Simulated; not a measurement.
All-electron atom: At LXX in [Ne] 3s2 3p4. Calculated with a radial shooting solver on a logarithmic mesh with Libxc functionals: scalar-relativistic Kohn-Sham, BLYP, spin-polarised, spherical densities, finite nucleus; open shells are filled with parallel spins first (spin-orbit coupling, left out, can overturn this in heavy ions); Fermi nuclear charge, rms radius 5.5391 fm.

Normalised radial functions P(r) = r R(r), r in bohr:

r	2p up	3p down
0.0009127	0.0257	0.0147
0.001124	0.0361	0.0206
0.001395	0.0513	0.0293
0.001731	0.0728	0.0416
0.002148	0.1033	0.0590
0.002666	0.1463	0.0835
0.003283	0.2041	0.1164
0.004074	0.2874	0.1637
0.005056	0.4024	0.2288
0.006275	0.5596	0.3173
0.007788	0.7707	0.4354
0.009589	1.0365	0.5824
0.0119	1.3875	0.7733
0.01477	1.8189	1.0013
0.01833	2.3220	1.2541
0.02257	2.8465	1.4934
0.02801	3.3765	1.6863
0.03477	3.8034	1.7441
0.04315	4.0179	1.5696
0.05355	3.9202	1.0747
0.06593	3.4896	0.2695
0.08183	2.7466	-0.8173
0.1016	1.8630	-1.9134
0.126	1.0517	-2.6677
0.1564	0.4728	-2.7926
0.1926	0.1677	-2.2984
0.239	0.0406	-1.4453
0.2967	0.0064	-0.6701
0.3682	0.0006	-0.2165
0.457	0.0000	-0.0456

2p up: eigenvalue -20556 eV, 0 radial nodes, <r> = 0.0581 bohr, 90 % of the charge inside 0.0947 bohr. 3p down: eigenvalue -8448.8 eV, 1 radial node at r = 0.0698 bohr, <r> = 0.155 bohr, 90 % of the charge inside 0.229 bohr.

Timing: the calculation behind this took 0.14 s on one thread (processor not recorded).
